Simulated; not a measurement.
CH4Si (SMILES C[SiH]): geometry of the low-spin state from B3LYP-D3(BJ)/def2-TZVP.
(charge 0, multiplicity 1):
```xyz
6

C     -1.0683    -0.4143     0.0279
Si     0.6602     0.3758    -0.0297
H     -1.1650    -1.1552    -0.7750
H     -1.8806     0.3073    -0.0585
H     -1.1895    -0.9746     0.9630
H      1.4013    -0.9525     0.1188
```
The high-spin state stands at its own minimum; R- takes a restricted low-spin state.

Run with an electronic-structure code (Gaussian basis) for Hartree–Fock, density functionals and correlated methods. Each number belongs to the level named beside it.

The gap E(multiplicity 1) − E(multiplicity 3) (kcal/mol) and the share of exact exchange:

```tsv
functional	exact exchange (%)	value
R-PBE/def2-TZVPP	0	-18.99
R-PBE0/def2-TZVPP	25	-17.73
R-B3LYP/def2-TZVPP	20	-22.97
R-BHLYP/def2-TZVPP	50	-21.82
R-r2SCAN/def2-TZVPP	0	-13.91
```

Problem. Take the value as linear in the share of exact exchange along PBE and PBE0. Give the slope, say whether the sign turns, and set the other functionals against that line.

Solution. 
Slope: (-17.73 − (-18.99))/2.5 = 0.50 kcal/mol for each 10 %. The line keeps its sign from 0 to 100 %. At 50 % it gives -16.5 kcal/mol. From B3LYP to BHLYP the slope is (-21.82 − (-22.97))/3 = 0.38 for each 10 %. BHLYP, at 50 %, lies -5.4 from the PBE line. B3LYP, at 20 %, lies -5.0 from the PBE line. r2SCAN, with none, stands 5.1 from PBE.

The program is a first-principles code.
